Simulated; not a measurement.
Input (CAM-B3LYP/def2-TZVPD):

Input:
```yaml
crystal:
  periodic: [false, false, false]
  atoms:
    - {symbol: Cu, position_ang: [-0.00000000, -0.00000000, -0.04943660]}
    - {symbol: H, position_ang: [0.00000000, 0.00000000, 1.43366134]}
basis:
  gaussian:
    orbitals: def2-TZVPD
hamiltonian:
  xc: {name: CAM-B3LYP}
magnetization: {spin_polarized: true, initial_magnetization: 2}
```

End of the output:

```
integrals: 0.01 GiB planned
554 factors; integrals over basis functions are off by at most 8.9e-4 eV
integrals: 0.05 GiB planned
145 factors; integrals over basis functions are off by at most 3.8e-5 eV
mean field: 0.22 GiB planned
mean field evaluation 1: about -44655.8659 eV, gradient 1.8e1 eV
mean field evaluation 2: about -44653.3068 eV, gradient 4.9e1 eV
mean field evaluation 4: about -44656.6061 eV, gradient 8.6e-1 eV
mean field evaluation 8: about -44656.6330 eV, gradient 1.6e-1 eV
mean field evaluation 16: about -44656.6334 eV, gradient 1.2e-3 eV
mean field evaluation 32: about -44656.6334 eV, gradient 2.7e-5 eV
mean field -44656.63337687 eV, -1641.1010072466 hartree, gradient 2.7e-5 eV, S^2 2.002744; 2 other end points of the search recorded, 0 dependent functions left out
reference -44656.63347050 eV, -1641.1010106875 hartree; 16, 14 occupied and 41, 43 virtual orbitals, 554 factors
Total energy: -44656.63347050 eV, -1641.1010106875 hartree
```

This state (charge 0, triplet) is run at the relaxed geometry of the species with charge 0 and multiplicity 1, and is a spin state other than that species' own.
